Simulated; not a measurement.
Species: Er4+. Configuration: [Kr] 4d10 4f10 5s1.75 5p6 5f0.25 (fractional occupations, a model configuration). Method: non-relativistic Kohn-Sham, PBE, spin-polarised, spherical densities, point nucleus; open shells are filled with parallel spins first (spin-orbit coupling, left out, can overturn this in heavy ions); relativity is left out, which matters for an element this heavy; computed with a radial shooting solver on a logarithmic mesh with Libxc functionals.

Normalised radial functions P(r) = r R(r), r in bohr:

r	5s up	5s down	5f up
0.0009991	0.0325	0.0321	0.0000
0.001365	0.0433	0.0427	0.0000
0.00185	0.0567	0.0560	0.0000
0.002507	0.0734	0.0724	0.0000
0.003398	0.0933	0.0920	0.0000
0.004642	0.1162	0.1146	0.0000
0.006291	0.1388	0.1369	0.0000
0.008526	0.1570	0.1548	0.0000
0.01165	0.1629	0.1607	0.0000
0.01579	0.1447	0.1427	0.0000
0.02139	0.0901	0.0889	0.0001
0.029	-0.0075	-0.0074	0.0004
0.03961	-0.1388	-0.1370	0.0012
0.05368	-0.2467	-0.2434	0.0034
0.07276	-0.2494	-0.2460	0.0087
0.0994	-0.0708	-0.0698	0.0211
0.1347	0.2225	0.2196	0.0450
0.1826	0.3867	0.3814	0.0850
0.2474	0.1611	0.1587	0.1383
0.338	-0.3552	-0.3506	0.1892
0.4581	-0.5590	-0.5527	0.2057
0.6209	-0.0868	-0.0888	0.1643
0.8482	0.6984	0.6869	0.0575
1.15	1.0558	1.0495	-0.0990
1.558	0.8174	0.8242	-0.2887
2.111	0.3685	0.3777	-0.4722
2.885	0.0885	0.0925	-0.5809
3.909	0.0105	0.0111	-0.5166
5.298	0.0005	0.0005	-0.3082
7.238	0.0000	0.0000	-0.1004
9.81	0.0000	0.0000	-0.0149

5s up: eigenvalue -92.756 eV, 4 radial nodes at r = 0.0284, 0.107, 0.274, 0.643 bohr, <r> = 1.28 bohr, 90 % of the charge inside 1.83 bohr. 5s down: eigenvalue -91.067 eV, 4 radial nodes at r = 0.0284, 0.107, 0.274, 0.644 bohr, <r> = 1.29 bohr, 90 % of the charge inside 1.85 bohr. 5f up: eigenvalue -17.864 eV, 1 radial node at r = 0.959 bohr, <r> = 3.47 bohr, 90 % of the charge inside 5.15 bohr.

Cost: the calculation behind this took 0.34 s of wall time on one thread of Arm Neoverse N1. The host was shared, so the time is rough.
